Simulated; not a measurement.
Reaction (redistribution): `CCBCC` + `C[SiH](F)B[SiH3]` → `CCBB[SiH3]` + `CC[SiH](C)F`

Computed with an electronic-structure code on PBE0-D4/def2-TZVP structures; ΔE is electronic, products minus reactants. CBS: MP2 limit from def2 TZ/QZ plus the TZ coupled-cluster correction, frozen cores. Functionals use def2-TZVPP. B3LYP here is the variant with VWN-RPA as its local correlation; programs differ in this. One conformer a species, not always the lowest.

```
             level  ΔE (kJ/mol)  difference from CCSD(T)/CBS
         r2SCAN-D4        -29.0                         -6.2
           PBE0-D4        -24.9                         -2.1
          B3LYP-D4        -26.1                         -3.3
           ωB97X-V        -23.4                         -0.6
            B2PLYP        -24.0                         -1.2
            r2SCAN        -28.6                         -5.8
              PBE0        -23.7                         -0.9
             B3LYP        -24.0                         -1.2
     HF/def2-TZVPP        -16.7                          6.1
    MP2/def2-TZVPP        -24.4                         -1.6
SCS-MP2/def2-TZVPP        -21.9                          0.9
   CCSD/def2-TZVPP        -21.0                          1.8
CCSD(T)/def2-TZVPP        -22.0                          0.8
     HF/def2-QZVPP        -17.0                          5.8
      HF/CBS(def2)        -17.0                          5.8
     MP2/CBS(def2)        -25.2                         -2.4
       CCSD(T)/CBS        -22.8                            0
```

Largest T1 diagnostic among the species: 0.013.

In def2-TZVPP, CCSD(T) changes the Hartree–Fock value by −5.3 kJ/mol (the triples alone add −0.9 kJ/mol) and MP2 changes it by −7.7 kJ/mol.

CCSD(T)/CBS has its own doubt, a few kJ/mol and more with outer-core shells, so smaller differences from it don't rank the levels.

Wall-clock times of runs on species here (13 to 16 atoms): PBE0-D4/def2-TZVPP single point (4 runs), 1.3 to 14 s each; r2SCAN-D4/def2-TZVPP single point (4 runs), 1.9 to 15 s each; wB97X-V/def2-TZVPP single point (4 runs), 3 to 19 s each; MP2/def2-QZVPP single point (4 runs), 10 s to 1.7 min each; PBE0-D4/def2-TZVP vibrational analysis (3 runs), 81 s to 6.5 min each; CCSD(T)/def2-TZVPP single point (4 runs), 75 s to 20 min each. They ran on 4 threads of various AMD EPYC and Arm Neoverse processors (where recorded). Some hosts were shared with other jobs. The program was a development build.
